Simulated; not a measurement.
Ionisation ladder of ruthenium, from Ru XXIII to Ru XLIV. Each ion is in the ground configuration listed by NIST, and IE = E(next ion) - E(this ion), with E = 0 for the bare nucleus. Method: Dirac Kohn-Sham, exchange-only PBE, spin-unpolarised, spherical densities, finite nucleus; open shells fill j = l - 1/2 first; Fermi nuclear charge, rms radius 4.4809 fm; computed with a radial shooting solver on a logarithmic mesh with Libxc functionals.

Ru XXIII: configuration [Ar] 3d4; IE, Delta-SCF (eV) 1045.3; -e(HOMO) (eV) 1012.0; HOMO 3d3/2; IE, NIST (eV) 1048; kind theory; error (eV) -2.7
Ru XXIV: configuration [Ar] 3d3; IE, Delta-SCF (eV) 1112.9; -e(HOMO) (eV) 1078.8; HOMO 3d3/2; IE, NIST (eV) 1115; kind theory; error (eV) -2.1
Ru XXV: configuration [Ar] 3d2; IE, Delta-SCF (eV) 1182.0; -e(HOMO) (eV) 1147.2; HOMO 3d3/2; IE, NIST (eV) 1187; kind theory; error (eV) -5.0
Ru XXVI: configuration [Ar] 3d1; IE, Delta-SCF (eV) 1252.6; -e(HOMO) (eV) 1217.0; HOMO 3d3/2; IE, NIST (eV) 1253; kind theory; error (eV) -0.4
Ru XXVII: configuration [Ar]; IE, Delta-SCF (eV) 1448.9; -e(HOMO) (eV) 1416.9; HOMO 3p3/2; IE, NIST (eV) 1447; kind semi-emp.; error (eV) +1.9
Ru XXVIII: configuration [Ne] 3s2 3p5; IE, Delta-SCF (eV) 1513.2; -e(HOMO) (eV) 1480.9; HOMO 3p3/2; IE, NIST (eV) 1507; kind semi-emp.; error (eV) +6.5
Ru XXIX: configuration [Ne] 3s2 3p4; IE, Delta-SCF (eV) 1578.2; -e(HOMO) (eV) 1545.6; HOMO 3p3/2; IE, NIST (eV) 1577; kind semi-emp.; error (eV) +1.2
Ru XXX: configuration [Ne] 3s2 3p3; IE, Delta-SCF (eV) 1643.8; -e(HOMO) (eV) 1610.9; HOMO 3p3/2; IE, NIST (eV) 1659; kind semi-emp.; error (eV) -15.2
Ru XXXI: configuration [Ne] 3s2 3p2; IE, Delta-SCF (eV) 1742.8; -e(HOMO) (eV) 1709.1; HOMO 3p1/2; IE, NIST (eV) 1743; kind semi-emp.; error (eV) -0.2
Ru XXXII: configuration [Ne] 3s2 3p1; IE, Delta-SCF (eV) 1810.6; -e(HOMO) (eV) 1776.7; HOMO 3p1/2; IE, NIST (eV) 1794; kind semi-emp.; error (eV) +16.6
Ru XXXIII: configuration [Ne] 3s2; IE, Delta-SCF (eV) 1950.8; -e(HOMO) (eV) 1918.7; HOMO 3s1/2; IE, NIST (eV) 1949; kind semi-emp.; error (eV) +1.8
Ru XXXIV: configuration [Ne] 3s1; IE, Delta-SCF (eV) 2015.4; -e(HOMO) (eV) 1982.9; HOMO 3s1/2; IE, NIST (eV) 2013.0; kind semi-emp.; error (eV) +2.3
Ru XXXV: configuration [Ne]; IE, Delta-SCF (eV) 4758.1; -e(HOMO) (eV) 4665.9; HOMO 2p3/2; IE, NIST (eV) 4758; kind semi-emp.; error (eV) +0.1
Ru XXXVI: configuration [He] 2s2 2p5; IE, Delta-SCF (eV) 4943.9; -e(HOMO) (eV) 4850.6; HOMO 2p3/2; IE, NIST (eV) 4939; kind semi-emp.; error (eV) +4.9
Ru XXXVII: configuration [He] 2s2 2p4; IE, Delta-SCF (eV) 5131.8; -e(HOMO) (eV) 5037.5; HOMO 2p3/2; IE, NIST (eV) 5136; kind semi-emp.; error (eV) -4.2
Ru XXXVIII: configuration [He] 2s2 2p3; IE, Delta-SCF (eV) 5321.5; -e(HOMO) (eV) 5226.4; HOMO 2p3/2; IE, NIST (eV) 5330; kind semi-emp.; error (eV) -8.5
Ru XXXIX: configuration [He] 2s2 2p2; IE, Delta-SCF (eV) 5666.2; -e(HOMO) (eV) 5566.9; HOMO 2p1/2; IE, NIST (eV) 5647; kind semi-emp.; error (eV) +19.2
Ru XL: configuration [He] 2s2 2p1; IE, Delta-SCF (eV) 5865.5; -e(HOMO) (eV) 5765.8; HOMO 2p1/2; IE, NIST (eV) 5861; kind semi-emp.; error (eV) +4.5
Ru XLI: configuration [He] 2s2; IE, Delta-SCF (eV) 6151.5; -e(HOMO) (eV) 6070.1; HOMO 2s1/2; IE, NIST (eV) 6137; kind semi-emp.; error (eV) +14.5
Ru XLII: configuration [He] 2s1; IE, Delta-SCF (eV) 6310.1; -e(HOMO) (eV) 6232.1; HOMO 2s1/2; IE, NIST (eV) 6311.7; kind theory; error (eV) -1.6
Ru XLIII: configuration [He]; IE, Delta-SCF (eV) 26339; -e(HOMO) (eV) 25994; HOMO 1s1/2; IE, NIST (eV) 26229.9; kind theory; error (eV) +109.0
Ru XLIV: configuration 1s1; IE, Delta-SCF (eV) 26985; -e(HOMO) (eV) 26679; HOMO 1s1/2; IE, NIST (eV) 27033.6; kind theory; error (eV) -48.8

Reference values: NIST Atomic Spectra Database (exp. = measured, semi-emp. = semi-empirical, theory = theoretical value adopted there). Errors are taken from the NIST values before rounding. The ionisation energy per charge of the ion left behind rises most, in proportion, at Ru XLIII ([He]), from 150.24 to 612.53 eV. Against the entries that are not theoretical the mean signed error is +0.1 % and the largest +0.9 %. Spin polarisation and multiplet splitting are left out, so open shells lie too high by an amount that depends on their filling.

Beside tabulated values, note that spin-unpolarised runs miss the spin-polarisation part of the exchange energy of open shells.

Time and hardware: 22 timed runs behind this took 0.01 to 0.06 s of wall time each (median 0.04 s), on one thread (processor not recorded).
